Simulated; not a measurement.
Reactions of `O[SiH2]OC[SiH3]`.

Program: an electronic-structure code. Geometries: PBE0-D4/def2-TZVP. ΔE: electronic, gas phase. CBS: MP2 limit from def2 TZ/QZ plus the TZ coupled-cluster correction, frozen cores. This one scheme is used for every species. Functionals use def2-TZVPP. B3LYP here is the variant with VWN-RPA as its local correlation; programs differ in this. Each species was taken in one conformer, which may not be the lowest. Close contacts that the SMILES don't draw, and that count in the energies: Cl···B 2.15 Å in `BC(F)Cl`.

```tsv
reaction	CCSD(T)/CBS(def2) (eV)
`O[SiH2]OC[SiH3]` + `BC(F)Cl` → `O[SiH2]C(F)Cl` + `BOC[SiH3]`	?
`O[SiH2]OC[SiH3]` → `CO[SiH2]O[SiH3]`	-1.34
`O[SiH2]OC[SiH3]` + H₂ → `C[SiH3]` + `O[SiH2]O`	?
`O[SiH2]OC[SiH3]` + `BC(B)=C` → `B[SiH2]OC[SiH3]` + `BC(=C)O`	2.11
`O[SiH2]OC[SiH3]` + BH₃ → `B[SiH2]OC[SiH3]` + H₂O	1.28
`O[SiH2]OC[SiH3]` + H–F → `F[SiH2]OC[SiH3]` + H₂O	-0.52
`O[SiH2]OC[SiH3]` → `CO[SiH](O)[SiH3]`	-0.17
`O[SiH2]OC[SiH3]` → `C[SiH](O)[SiH2]O`	-0.92
`O[SiH2]OC[SiH3]` + HCl → `[SiH3]CO[SiH2]Cl` + H₂O	?
`O[SiH2]OC[SiH3]` → `C[SiH](O)O[SiH3]`	-2.47
```

**Question.** Fill in the missing values. (Estimate.)

**Answer.** Computed: `O[SiH2]OC[SiH3]` + `BC(F)Cl` → `O[SiH2]C(F)Cl` + `BOC[SiH3]`: -0.23 eV; `O[SiH2]OC[SiH3]` + H₂ → `C[SiH3]` + `O[SiH2]O`: -1.47 eV; `O[SiH2]OC[SiH3]` + HCl → `[SiH3]CO[SiH2]Cl` + H₂O: -0.10 eV.

Largest T1 diagnostic: 0.014, for `BOC[SiH3]`.

Wall times of runs on species here: CCSD(T)/def2-TZVPP single point (20 runs), 0.1 s to 14 min each. They ran on 2 to 4 threads of various AMD EPYC, Arm Neoverse and Intel Xeon processors (where recorded), plus one NVIDIA H100 GPU for one of the runs. Some shared hosts and GPUs; development build.
